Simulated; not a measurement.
Species: Og I. Configuration: [Rn] 5f14 6d10 7s2 7p6 (a chosen configuration; the ground configuration is not known). Method: scalar-relativistic Kohn-Sham, r2SCAN, spin-polarised, spherical densities, finite nucleus; meta-GGA in the generalised Kohn-Sham scheme; Fermi nuclear charge, rms radius 6.14 fm (estimated from 0.836 A^(1/3) + 0.57 fm); hard spherical wall at 8 bohr; computed with a radial shooting solver on a logarithmic mesh with Libxc functionals.

Unscreened Slater integrals over Kohn-Sham orbitals (eV). They are taken over the spin-up orbitals. Empty in this configuration: 7d.

integral,value
"F0(7p,7p)",9.1835
"F2(7p,7p)",4.9767
"F0(7p,7s)",10.625
"G1(7p,7s)",5.0244
"F0(7p,6d)",11.254
"F2(7p,6d)",3.8349
"G1(7p,6d)",1.4563
"G3(7p,6d)",1.2317
"F0(7p,6p)",11.582
"F2(7p,6p)",2.9191
"G0(7p,6p)",0.43545
"G2(7p,6p)",0.61388
"F0(7p,7d)",6.6314
"F2(7p,7d)",2.8815
"G1(7p,7d)",2.7134
"G3(7p,7d)",1.7136
"F0(7s,7s)",13.583
"F0(7s,6d)",15.343
"G2(7s,6d)",4.9491
"F0(7s,6p)",16.241
"G1(7s,6p)",2.1502
"F0(7s,7d)",6.9575
"G2(7s,7d)",0.52438
"F0(6d,6d)",18.842
"F2(6d,6d)",10.169
"F4(6d,6d)",6.9263
"F0(6d,6p)",20.973
"F2(6d,6p)",10.732
"G1(6d,6p)",12.372
"G3(6d,6p)",7.8770
"F0(6d,7d)",7.1040
"F2(6d,7d)",1.2604
"F4(6d,7d)",0.47490
"G0(6d,7d)",0.19696
"G2(6d,7d)",0.25792
"G4(6d,7d)",0.21737
"F0(6p,6p)",24.373
"F2(6p,6p)",13.385
"F0(6p,7d)",7.1938
"F2(6p,7d)",0.92614
"G1(6p,7d)",0.35928
"G3(6p,7d)",0.25682
"F0(7d,7d)",5.7004
"F2(7d,7d)",3.2334
"F4(7d,7d)",2.2017

The calculation behind this needed 0.35 s of wall time on one thread (processor not recorded).
